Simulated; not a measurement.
Exchange energies: the exact (Fock) value of the Kohn-Sham orbitals and density-functional approximations, in hartree. Species: Cs+ [Xe]; Ac3+ [Rn]; Zn2+ [Ar] 3d10. All-electron calculation, non-relativistic Kohn-Sham, exchange-only LDA, spin-polarised, spherical densities, point nucleus. Program: a radial shooting solver on a logarithmic mesh with Libxc functionals. Every spin shell is full or empty, so the densities are truly spherical. Functionals are evaluated on that one density, not self-consistently.

| functional | Cs+ | Ac3+ | Zn2+ |
|---|---|---|---|
| exact | -183.809 | -407.764 | -69.0283 |
| LDA | -175.20 | -392.79 | -65.067 |
| B88 | -183.84 | -407.85 | -69.262 |
| revPBE | -183.25 | -406.54 | -69.078 |
| RPBE | -183.34 | -406.66 | -69.135 |
| PW86 | -183.36 | -405.86 | -69.311 |
| OPTX | -186.21 | -415.78 | -69.708 |
| SOGGA | -179.74 | -400.54 | -67.330 |
| B86b | -183.77 | -407.56 | -69.271 |
| G96 | -184.46 | -409.52 | -69.424 |
| TPSS | -183.20 | -405.76 | -69.200 |
| revTPSS | -182.08 | -403.95 | -68.690 |
| r2SCAN | -183.56 | -406.79 | -69.147 |
| TASK | -179.78 | -400.53 | -67.341 |
| MVS | -183.90 | -407.85 | -69.155 |

Run times: 3 timed runs behind this took 0.11 to 0.21 s of wall time each, on one thread (processor not recorded).
